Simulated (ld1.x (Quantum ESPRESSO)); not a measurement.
## Po (Z = 84): variants of one TM potential

Base potential:

Po (Z = 84), norm-conserving Troullier–Martins (Kleinman–Bylander form), made with ld1.x (Quantum ESPRESSO) 7.5 (PBE, scalar-relativistic). Core [Xe] 4f14, reference 5d10 6s1 6p5. Waves: 6s (bound): rc 1.45 bohr; 6p (bound): rc 2.15 bohr; 5d (bound): rc 1.80 bohr. Local part: all-electron potential smoothed inside 1.35 bohr (lloc = -2). Core correction: Bessel-smoothed model core, default radius (core density twice the valence density).

Cutoffs, loose and tight: the cutoffs (Ry, on a coarse ladder) from which the occupation-weighted sum of valence levels, in a spherical-Bessel basis at the reference potential, stays within 10 and 1 mRy of its value at 400 Ry. They do not see the model core or the augmentation charge, which bear on the density cutoff. Test errors are all-electron minus pseudo excitation energies from the reference, over the configurations 5d10 6s2 6p4; 5d10 6s2 6p3; 5d10 6s2 6p2; 5d10 6s2 6p3.5; 5d9 6s2 6p5; 5d10 6s2 6p1; 5d10 6s0 6p6. A dash means not determined; rows that change the core or the reference have their own tests.

A true bound ghost makes a file unfit for plane-wave use even where its test errors are small: the radial tests pick states by their node count and pass the ghost by.

The default core radius of the base comes out at 0.81 bohr.

| change | outcome | cutoff, loose | cutoff, tight | bound ghosts | largest test error (meV) |
| --- | --- | --- | --- | --- | --- |
| base | generated | 60 Ry | 120 Ry | s | +78 |
| core correction Bessel-smoothed model core inside 0.78 bohr | generated | 60 Ry | 120 Ry | s | +78 |
| wave 5d (bound): rc 1.80 bohr becomes 5d (bound): rc 2.24 bohr | generated | 55 Ry | 120 Ry | s | +122 |
| wave 6p (bound): rc 2.15 bohr becomes 6p (bound): rc 2.08 bohr | generated | 60 Ry | 120 Ry | s | +88 |

What comes out with this change to the base: type ultrasoft; waves now 6s (bound): rcut 1.25, rcutus 1.45 bohr; 6s channel at 2.15 Ry: rcut 1.25, rcutus 1.45 bohr; 6p (bound): rcut 1.85, rcutus 2.15 bohr; 6p channel at 2.1 Ry: rcut 1.85, rcutus 2.15 bohr; 5d (bound): rcut 1.55, rcutus 1.80 bohr; 5d channel at 0.7 Ry: rcut 1.55, rcutus 1.80 bohr; local potential all-electron potential smoothed inside 2.15 bohr (lloc = -1); augmentation PSQ, inside the norm-conserving radii?

outcome: failed: chargeps: negative rho. Cause: the pseudo-density turned negative during the self-consistent test, most likely because a state had been found with a wrong node count and its wave set to zero before.

What comes out with this change to the base: reference 5d10 6s2 6p4?

outcome: generated; cutoff, loose: 70 Ry; cutoff, tight: 160 Ry; bound ghosts: s; largest test error (meV): +506.

What comes out with this change to the base: wave 6s (bound): rc 1.45 bohr becomes 6s (bound): rc 1.20 bohr?

outcome: generated; cutoff, loose: 160 Ry; cutoff, tight: over 300 Ry; bound ghosts: s; largest test error (meV): -197.

Time and hardware: 7 timed runs behind this (1 unconverged or failed) lasted 0.75 to 3.2 s of wall time each (median 2.2 s), on one thread (processor not recorded).
